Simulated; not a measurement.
Reactions of `OB[SiH](F)[AlH2]`.

Gas-phase electronic energies from the program, PBE0-D4/def2-TZVP geometries. CCSD(T)/CBS adds triple-zeta CCSD(T) − MP2 to the extrapolated MP2 energy (def2 sets, frozen cores). This one scheme is used for every species. Each species was taken in one conformer, which may not be the lowest.

**Question.** Order these by ΔE at CCSD(T)/CBS, lowest first. (Best estimate.)
A. `OB[SiH](F)[AlH2]` + `CCO` → `CCOBO` + `F[SiH2][AlH2]`
B. `OB[SiH](F)[AlH2]` + `[SiH3]N[SiH3]` → `OBN([SiH3])[SiH3]` + `F[SiH2][AlH2]`
C. `OB[SiH](F)[AlH2]` + `CC` → `CC[SiH](F)[AlH2]` + `BO`
D. `OB[SiH](F)[AlH2]` + `FCCl` → `OBC(F)Cl` + `F[SiH2][AlH2]`

**Answer.** A (-163.5 kJ/mol), B (-135.1 kJ/mol), D (-30.0 kJ/mol), C (-16.4 kJ/mol).

Largest T1 diagnostic: 0.014, for `OB[SiH](F)[AlH2]`.

Wall-clock times of runs on species here: PBE0-D4/def2-TZVP vibrational analysis (8 runs), 9.5 s to 2.8 min each. They ran on 2 to 4 threads of various AMD EPYC and Arm Neoverse processors (where recorded). Some shared hosts; development build.
